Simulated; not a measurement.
Input (PBE0/STO-3G):

Input:
```yaml
crystal:
  periodic: [false, false, false]
  atoms:
    - {symbol: C, position_ang: [2.14400985, -0.03804076, 0.04470844]}
    - {symbol: C, position_ang: [0.99991470, -0.56907064, 0.36229140]}
    - {symbol: C, position_ang: [-0.32995321, 0.01869288, -0.01483141]}
    - {symbol: F, position_ang: [-0.22378005, 1.15405703, -0.71691960]}
    - {symbol: F, position_ang: [-1.04580237, -0.85532507, -0.75532112]}
    - {symbol: F, position_ang: [-1.06397830, 0.28577609, 1.08723308]}
    - {symbol: H, position_ang: [3.19418550, -0.23560928, 0.17742290]}
    - {symbol: H, position_ang: [0.92403292, -1.49445204, 0.93463525]}
basis:
  gaussian:
    orbitals: STO-3G
hamiltonian:
  xc: {name: PBE0}
magnetization: {spin_polarized: true, initial_magnetization: 1}
```

Output:

```
Functional definition: PBE0
integrals: 0.01 GiB planned
461 factors; integrals over basis functions are off by at most 4.2e-5 eV
0.08 GiB of the device are held for the grids
0.08 GiB of device memory are held for the factors and their scratch space
mean field: 0.12 GiB planned
mean field evaluation 1: about -11120.6494 eV, gradient 2.2e1 eV
mean field evaluation 2: about -11120.6034 eV, gradient 2.5e1 eV
mean field evaluation 4: about -11123.7032 eV, gradient 1.1e0 eV
mean field evaluation 8: about -11123.7162 eV, gradient 8.9e-2 eV
mean field evaluation 16: about -11123.7167 eV, gradient 3.8e-5 eV
mean field -11123.71666501 eV, -408.7890475132 hartree, gradient 3.8e-5 eV, S^2 0.773218; 0 other end points of the search recorded, 0 dependent functions left out
reference -11123.71667613 eV, -408.7890479219 hartree; 24, 23 occupied and 8, 9 virtual orbitals, 461 factors
Total energy: -11123.71667613 eV, -408.7890479219 hartree
```
